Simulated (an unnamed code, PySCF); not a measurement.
Breaking the Be1–I3 bond in BeBrI (SMILES [Br][Be][I]) (multiplicity 1 held, fragments rigid). Energies count from the point at 2.165 Å.
Geometry at that point (charge 0, multiplicity 1):
```xyz
3

Be     0.00000     0.00000    -0.50334
Br     0.00000     0.00000    -2.45917
I      0.00000     0.00000     1.66197
```

```json
[
 {"level": "R-HF/3-21G", "energy at R = 6.929 Å (eV)": "6.517"},
 {"level": "R-PBE/def2-TZVPPD", "energy at R = 6.929 Å (eV)": "4.721"},
 {"level": "U-PBE/def2-TZVPPD", "energy at R = 6.929 Å (eV)": "4.121"},
 {"level": "R-r2SCAN/def2-TZVPPD", "energy at R = 6.929 Å (eV)": "5.072"},
 {"level": "U-r2SCAN/def2-TZVPPD", "energy at R = 6.929 Å (eV)": "4.153"},
 {"level": "R-B3LYP/def2-TZVPPD", "energy at R = 6.929 Å (eV)": "5.035"},
 {"level": "U-B3LYP/def2-TZVPPD", "energy at R = 6.929 Å (eV)": "4.101"},
 {"level": "R-wB97X-V/def2-TZVPPD", "energy at R = 6.929 Å (eV)": "6.451"},
 {"level": "U-wB97X-V/def2-TZVPPD", "energy at R = 6.929 Å (eV)": "4.283"},
 {"level": "U-MP2/def2-TZVPPD", "energy at R = 6.929 Å (eV)": "4.151"},
 {"level": "U-SCS-MP2/def2-TZVPPD", "energy at R = 6.929 Å (eV)": "4.080"},
 {"level": "R-CCSD/def2-TZVPPD", "energy at R = 6.929 Å (eV)": "4.689"},
 {"level": "U-CCSD/def2-TZVPPD", "energy at R = 6.929 Å (eV)": "3.988"},
 {"level": "R-CCSD(T)/def2-TZVPPD", "energy at R = 6.929 Å (eV)": "2.560"},
 {"level": "U-CCSD(T)/def2-TZVPPD", "energy at R = 6.929 Å (eV)": "4.069"},
 {"level": "CASSCF(6,4)/def2-TZVPPD", "energy at R = 6.929 Å (eV)": "3.547"},
 {"level": "SC-NEVPT2 on CASSCF(6,4)/def2-TZVPPD", "energy at R = 6.929 Å (eV)": "4.123"},
 {"level": "FIC-NEVPT4(SD) on CASSCF(6,4)/def2-TZVPPD", "energy at R = 6.929 Å (eV)": "4.048"},
 {"level": "FIC-MRCISD on CASSCF(6,4)/def2-TZVPPD", "energy at R = 6.929 Å (eV)": "3.947"},
 {"level": "FIC-MRCISD+Q on CASSCF(6,4)/def2-TZVPPD", "energy at R = 6.929 Å (eV)": "4.035"}
]
```

The rows run from 2.560 (R-CCSD(T)/def2-TZVPPD) to 6.517 eV (R-HF/3-21G). At this distance restricted coupled cluster fails: R-CCSD ends too high (4.689 eV) and R-CCSD(T) has fallen far too low (2.560 eV), against 4.069 eV for U-CCSD(T) and 4.035 eV for FIC-MRCISD+Q, so neither restricted value is the bond's true energy. The 4 U-functionals in def2-TZVPPD without D3 or D4 span 0.182, from U-B3LYP to U-wB97X-V.

Restricted levels (R-, RO-) in cc, def2 and unpolarised 6-31G sets keep to the state of the molecule at rest. U- levels take the lowest unrestricted solution at each point, which mixes spins at long bonds. Active spaces are followed from a long bond inwards. Curves can end on different states.

Cores are frozen in the correlated methods. Filled d and f shells under p-block atoms count as core. Rows in 3-21G carry no dispersion term and start afresh at each structure; the Pople sets are all-electron and without relativity.

Doubts at one or more of the structures used: a restricted determinant that unrestricted orbitals would lower (R-HF/3-21G, R-PBE/def2-TZVPPD, R-r2SCAN/def2-TZVPPD, R-B3LYP/def2-TZVPPD, R-wB97X-V/def2-TZVPPD, R-CCSD/def2-TZVPPD, R-CCSD(T)/def2-TZVPPD); a spin-contaminated determinant (U-PBE/def2-TZVPPD, U-r2SCAN/def2-TZVPPD, U-B3LYP/def2-TZVPPD, U-wB97X-V/def2-TZVPPD, U-MP2/def2-TZVPPD, U-SCS-MP2/def2-TZVPPD, U-CCSD/def2-TZVPPD, U-CCSD(T)/def2-TZVPPD); other coupled-cluster roots lie near (R-CCSD/def2-TZVPPD, R-CCSD(T)/def2-TZVPPD); T1 above 0.05 (R-CCSD/def2-TZVPPD, R-CCSD(T)/def2-TZVPPD); active orbitals that take no part (CASSCF(6,4)/def2-TZVPPD, SC-NEVPT2 on CASSCF(6,4)/def2-TZVPPD, FIC-NEVPT4(SD) on CASSCF(6,4)/def2-TZVPPD, FIC-MRCISD on CASSCF(6,4)/def2-TZVPPD, FIC-MRCISD+Q on CASSCF(6,4)/def2-TZVPPD).

Run with the unnamed code (Gaussian basis) for Hartree–Fock, density functionals and correlated methods; PySCF for 3-21G rows. Values without a source in brackets are computed. In def2 rows elements past Kr take small-core potentials, without spin–orbit coupling.

The unnamed code is a first-principles code.
